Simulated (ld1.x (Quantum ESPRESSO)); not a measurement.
## Logarithmic derivatives: Cf (Z = 98), RRKJ

* Element: Cf
* Generator: ld1.x (Quantum ESPRESSO) 7.5
* Type: norm-conserving RRKJ (Kleinman–Bylander form)
* Functional: PBE
* Relativity: scalar-relativistic
* Frozen core: [Xe] 4f14 5d10
* Valence charge: 20
* Reference configuration: 5f10 6s2 6p6 6d0.5 7s1.5 7p0
* Partial waves: 6p (bound): rc 2.65 bohr; 6d (bound): rc 3.10 bohr; 5f (bound): rc 0.90 bohr; 6s (bound): rc 1.50 bohr
* Local potential: the s channel
* Core correction: Bessel-smoothed model core inside 0.90 bohr
* rho0: 0.02

Occupied shells without a wave of their own: 7s. They enter only through the test configuration that unscreens the potential, and ld1.x also counts them in the model core charge.

The phase is arctan(r·u′/u) with u = r·R(r), unwrapped; energies in Ry, scanned from -6 to 5 Ry. A pole is an energy at which the radial function vanishes at the test radius. The pseudo phase is shifted by a multiple of π to meet the all-electron one at the reference energy, and phase errors are pseudo minus all-electron; the curves can meet again beyond the range given. Levels narrower than the energy grid can be missing from the lists of poles. n/a: not evaluated, since a narrow level or a reset projector energy made the automatic matching unsafe.

```csv
channel,radius (bohr),reference energy (Ry),"poles, all-electron","poles, pseudo",unbroken range about the reference energy with phases within 0.05 rad,phase error 1 Ry above the reference energy (rad)
s,3.35,-4.13,1.22,1.14,n/a,n/a
p,3.35,-1.77,"-1.70, 2.71","-1.70, 2.44",below 0.2,-0.003
d,3.35,-0.06,"0.60, 4.97","0.60, 4.82",below 2.4,-0.000
f,3.35,-0.29,"-0.26, 3.07","-0.26, 3.10",below 4.8,+0.001
```

ld1.x takes every shell without a wave as core, so the model core holds the 7s electrons as well and exchange and correlation see them twice. This cancels in the reference configuration, but the file is broken for other ones, and its errors say nothing about a proper core correction.

Phases in the p channel:

```csv
E (Ry),all-electron,pseudo
-6.00,1.443,1.443
-5.74,1.440,1.440
-5.48,1.437,1.437
-5.22,1.433,1.433
-4.96,1.429,1.429
-4.70,1.425,1.424
-4.44,1.419,1.419
-4.18,1.414,1.414
-3.92,1.408,1.408
-3.66,1.400,1.400
-3.40,1.392,1.392
-3.14,1.382,1.381
-2.88,1.369,1.369
-2.62,1.351,1.351
-2.36,1.323,1.323
-2.10,1.258,1.258
-1.84,0.174,0.172
-1.58,-1.683,-1.683
-1.32,-1.765,-1.766
-1.06,-1.811,-1.812
-0.80,-1.855,-1.857
-0.54,-1.909,-1.914
-0.28,-1.986,-1.995
-0.02,-2.112,-2.132
0.24,-2.352,-2.407
0.50,-2.880,-3.030
0.76,-3.680,-3.836
1.02,-4.167,-4.253
1.28,-4.389,-4.443
1.54,-4.507,-4.546
1.80,-4.580,-4.613
2.06,-4.630,-4.660
2.32,-4.668,-4.697
2.58,-4.699,-4.729
2.84,-4.725,-4.759
3.10,-4.750,-4.789
3.36,-4.774,-4.821
3.62,-4.798,-4.858
3.88,-4.825,-4.908
4.14,-4.857,-4.981
4.40,-4.897,-5.110
4.66,-4.954,-5.400
4.92,-5.041,-6.209
```

The run behind this took 6.5 s (wall time) on one thread (processor not recorded).
